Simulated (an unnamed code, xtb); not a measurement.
## C4H10AlN: 5 structures ranked

5 gas-phase structures of C4H10AlN, from a drawn sample of its isomers (lower ones may exist). Each was relaxed with GFN2-xTB; where two conformers were screened, the lower at r2SCAN-D4/def2-SVP is listed:

A. `C=C[CH2][AlH][CH2]N`, a singlet
B. a singlet given by its coordinates
C. `C=C[C@@H](N)[AlH][CH3]`, a singlet
D. a singlet given by its coordinates
E. `C=C[CH2][Al]([CH3])[NH2]`, a singlet

D (Å):

```xyz
16

C    -1.1273   -1.9801    3.1616
C    -1.3591   -0.8118    2.5654
C     1.7335   -0.8574    0.9158
C    -0.3178    1.9570    1.0262
Al    0.0473    0.0452    1.4651
N    -0.7115    1.0577   -0.1398
H    -1.8448   -2.4871    3.7971
H    -0.1840   -2.4944    3.0346
H    -2.3362   -0.3586    2.7484
H     1.5644   -1.7328    0.2803
H     2.4152   -0.1980    0.3689
H     2.2872   -1.2212    1.7872
H     0.2081    2.8481    0.6717
H    -1.2502    2.3045    1.4858
H     0.0418    1.0868   -0.8221
H    -1.5531    1.3683   -0.6219
```

Close contacts (Å): C1–C2 1.33, C2–Al5 1.98, C3–Al5 1.99, C4–Al5 2.00, C4–N6 1.52, Al5–N6 2.04, C1–H7 1.08, C1–H8 1.08, C2–H9 1.09, C3–H10 1.09, C3–H11 1.09, C3–H12 1.09, C4–H13 1.09, C4–H14 1.10, N6–H15 1.02, N6–H16 1.02.

B (Å):

```csv
atom,x (Å),y (Å),z (Å)
C,-1.9116,-1.7659,-1.1861
C,-0.6646,-1.3119,-1.2119
C,-0.0474,-0.4774,-0.1763
C,1.9975,2.2141,-1.3515
Al,1.0342,1.2128,0.0680
N,1.4413,-0.7511,0.0346
H,-2.5607,-1.5777,-0.3470
H,-2.3394,-2.3106,-2.0100
H,-0.0469,-1.5093,-2.0834
H,-0.5371,-0.6454,0.7938
H,1.8392,-0.9405,-0.8851
H,1.6118,-1.5824,0.5990
H,0.9020,1.6943,1.5245
H,1.9702,3.2904,-1.1535
H,1.5619,2.0681,-2.3465
H,3.0576,1.9485,-1.4370
```

Close contacts (Å): C1–C2 1.33, C2–C3 1.47, C3–Al5 2.02, C3–N6 1.53, C4–Al5 1.99, Al5–N6 2.01, C1–H7 1.08, C1–H8 1.08, C2–H9 1.09, C3–H10 1.10, C4–H14 1.09, C4–H15 1.10, C4–H16 1.10, Al5–H13 1.54, N6–H11 1.02, N6–H12 1.02.

Problem. Estimate their order in r2SCAN-D4/def2-SVP energy at these geometries, lowest first.

Solution. Calculated order at r2SCAN-D4/def2-SVP: E (0.0), D (29.3), B (32.3), C (50.3), A (50.4) kcal/mol. Less than 1 kcal/mol parts C and A, so the order within that pair means little.

Energies above the lowest of each column, in kcal/mol; the last columns are at PBE-D3(BJ)/def2-SVP geometries and were run for some of them only (a dash: not run or not comparable):

```tsv
structure	GFN2-xTB	HF/STO-3G	r2SCAN-D4/def2-SVP	PBE-D3(BJ)/def2-SVP	CCSD(T)/def2-SVP + ΔMP2/def2-TZVPP
E	0.0	0.0	0.0	0.0	0.0
D	34.4	23.4	29.3	27.6	28.8
B	14.1	33.2	32.3	–	–
C	25.8	51.8	50.3	–	–
A	30.3	45.9	50.4	–	–
```

Every level run on E puts it lowest or level with the lowest. Some further structures that were screened fall inside this span and aren't listed. Flexible structures stand in one conformer each, not always the lowest. Frequencies (GFN2-xTB) were run for D, E alone. ΔMP2 is the change of the MP2 energy from the smaller to the larger basis.

Over these structures GFN2-xTB departs from r2SCAN-D4/def2-SVP by 11.3 kcal/mol on average once a common shift is removed. The r2SCAN-D4/def2-SVP energy: about 1.7 s on a shared host (unnamed code).

Hardware for the timed runs behind this: 2 threads of Intel Xeon 6975P-C (Granite Rapids). The machines were shared, and the unnamed code was a development build.
